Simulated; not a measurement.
The numbers below are computed, except where a source is named.
The mean radii <r> (bohr) of the occupied orbitals of an atom or ion are listed with their occupations. Level of theory: scalar-relativistic Kohn-Sham, exchange-only LDA, spin-polarised, spherical densities, point nucleus (a radial shooting solver on a logarithmic mesh with Libxc functionals).

orbital  occ.      <r>
1s up       1  0.01258
1s down     1  0.01258
2s up       1  0.05278
2s down     1  0.05278
2p up       3  0.05001
2p down     3  0.05001
3s up       1   0.1364
3s down     1   0.1364
3p up       3   0.1420
3p down     3   0.1420
3d up       5   0.1295
3d down     5   0.1295
4s up       1   0.2936
4s down     1   0.2936
4p up       3   0.3189
4p down     3   0.3189
4d up       5   0.3298
4d down     5   0.3297
4f up       7   0.3211
4f down     7   0.3209
5s up       1   0.5980
5s down     1   0.5968
5p up       3   0.6737
5p down     3   0.6717
5d up       5   0.7697
5d down     5   0.7661
6s up       1    1.194
6s down     1    1.193
6p up       2    1.368
5f up       4   0.9652

Name the element and its charge. Open shells, if any, are filled with parallel spins first.

Answer. Z = 97, berkelium, charge +11: Bk11+ in [Hg] 5f4 6p2. The 1s radius gives Z: for a bare nucleus <r> = (2 gamma + 1)/(2Z) with gamma = sqrt(1 - (Z/c)^2), 0.01244 bohr for Z = 97, and screening makes it slightly larger (0.01258 here). The occupations add up to 86, and the charge is Z minus that.

Timing: the calculation behind this took 0.35 s of wall time on one thread (processor not recorded).
